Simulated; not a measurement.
Reactions of ClF2GeHS, SMILES `[F][Ge]([F])([SH])[Cl]`.

Isolated molecules relaxed with PBE0-D4/def2-TZVP; ΔE leaves out vibrations. CCSD(T)/CBS is the MP2 limit (def2-TZVPP, def2-QZVPP) plus CCSD(T) − MP2 in def2-TZVPP, frozen cores. This one scheme is used for every species, atoms too. Functionals use def2-TZVPP. No spin–orbit coupling; open shells (•) take unrestricted orbitals. Spin–orbit coupling would lower the free atoms: a little for F. For Ga, Ge, Se outer-core shells are correlated without core-valence functions, so the limit isn't a true one: a few kJ/mol of doubt a bond, and 10 to 20 or more in all where bonds break to atoms. Scalar relativity is left out up to krypton. Each species was taken in one conformer, which may not be the lowest.

| reaction | CCSD(T)/CBS(def2) (kcal/mol) |
| --- | --- |
| `[F][Ge]([F])([SH])[Cl]` → F• + `[F][Ge]([SH])[Cl]`• | 128.9 |
| `[F][Ge]([F])([SH])[Cl]` + `OC(Cl)Cl` → `[F][Ge]([SH])([Cl])[Cl]` + `OC(F)Cl` | -5.0 |
| `[F][Ge]([F])([SH])[Cl]` + `[OH][GeH]([F])[F]` → `[F][GeH]([SH])[Cl]` + `[OH][Ge]([F])([F])[F]` | ? |
| `[F][Ge]([F])([SH])[Cl]` + `[F][Ga]([F])[SeH]` → `[F][Ge]([F])([Cl])[SeH]` + `[F][Ga]([F])[SH]` | 1.0 |
| `[F][Ge]([F])([SH])[Cl]` + HCl → `[F][Ge]([F])([Cl])[Cl]` + H₂S | ? |
| `[F][Ge]([F])([SH])[Cl]` + `N=C(N)[SiH3]` → `[F][Ge]([SiH3])([SH])[Cl]` + `N=C(N)F` | ? |
| `[F][Ge]([F])([SH])[Cl]` + `CB(N)S` → `[CH3][Ge]([F])([F])[Cl]` + `NB(S)S` | -5.2 |
| `[F][Ge]([F])([SH])[Cl]` → `[F][Ge]([F])[Cl]`• + `[SH]`• | 84.7 |
| `[F][Ge]([F])([SH])[Cl]` + `CO[SiH](F)S` → `C[O][Ge]([F])([SH])[Cl]` + `F[SiH](F)S` | -6.1 |
| `[F][Ge]([F])([SH])[Cl]` + `B[SiH2]C[SiH3]` → `[F][Ge]([SiH3])([SH])[Cl]` + `B[SiH2]CF` | 36.7 |

Task: Fill in the missing values. (An estimate is asked.)

Result: The calculation gave: `[F][Ge]([F])([SH])[Cl]` + `[OH][GeH]([F])[F]` → `[F][GeH]([SH])[Cl]` + `[OH][Ge]([F])([F])[F]`: +2.0 kcal/mol; `[F][Ge]([F])([SH])[Cl]` + HCl → `[F][Ge]([F])([Cl])[Cl]` + H₂S: -3.3 kcal/mol; `[F][Ge]([F])([SH])[Cl]` + `N=C(N)[SiH3]` → `[F][Ge]([SiH3])([SH])[Cl]` + `N=C(N)F`: +11.8 kcal/mol.

Largest T1 diagnostic: 0.014, for `[F][Ge]([SH])[Cl]`•.

Wall times of runs on species here (2 to 13 atoms): PBE0-D4/def2-TZVPP single point (27 runs), 0.2 to 7.5 s each on 2 to 4 threads, plus one NVIDIA H100 GPU for one of the runs; MP2/def2-QZVPP single point (21 runs), 2.9 to 41 s each on 2 to 4 threads, plus one NVIDIA H100 GPU for 2 of the runs; PBE0-D4/def2-TZVP relaxation (27 runs), 0.6 to 66 s each on 2 to 4 threads, plus one NVIDIA H100 GPU for one of the runs; PBE0-D4/def2-TZVP vibrational analysis (24 runs), 1.5 s to 4.4 min each on 2 to 4 threads. They ran on various AMD EPYC, Arm Neoverse and Intel Xeon processors (where recorded). Some hosts and some GPUs were shared with other jobs. The program was a development build.
